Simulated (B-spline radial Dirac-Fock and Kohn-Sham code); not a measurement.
## X-ray form factors of astatine in several charge states

Method: Dirac-Fock orbitals of the configuration average with a finite nucleus. Computed with a B-spline atomic structure program.

Configurations: At¹¹⁺ [Xe] 4f14 5d6; At¹³⁺ [Xe] 4f14 5d4; At¹⁴⁺ [Xe] 4f14 5d3; At¹⁵⁺ [Xe] 4f14 5d2; At¹⁶⁺ [Xe] 4f14 5d1. The first column is f₀ of At¹¹⁺, the others are differences from it.

| s (Å⁻¹) | At¹¹⁺ | Δ At¹³⁺ | Δ At¹⁴⁺ | Δ At¹⁵⁺ | Δ At¹⁶⁺ |
| --- | --- | --- | --- | --- | --- |
| 0 | 74.000 | -2.000 | -3.000 | -4.000 | -5.000 |
| 0.1 | 72.572 | -1.803 | -2.712 | -3.625 | -4.543 |
| 0.2 | 68.654 | -1.302 | -1.977 | -2.666 | -3.368 |
| 0.3 | 63.157 | -0.708 | -1.096 | -1.506 | -1.936 |
| 0.4 | 57.115 | -0.219 | -0.360 | -0.522 | -0.703 |
| 0.5 | 51.323 | +0.069 | +0.086 | +0.090 | +0.079 |
| 0.7 | 41.785 | +0.152 | +0.234 | +0.319 | +0.406 |
| 0.9 | 34.752 | +0.019 | +0.036 | +0.057 | +0.084 |
| 1.1 | 29.235 | -0.047 | -0.071 | -0.094 | -0.117 |
| 1.4 | 22.878 | -0.029 | -0.047 | -0.068 | -0.090 |
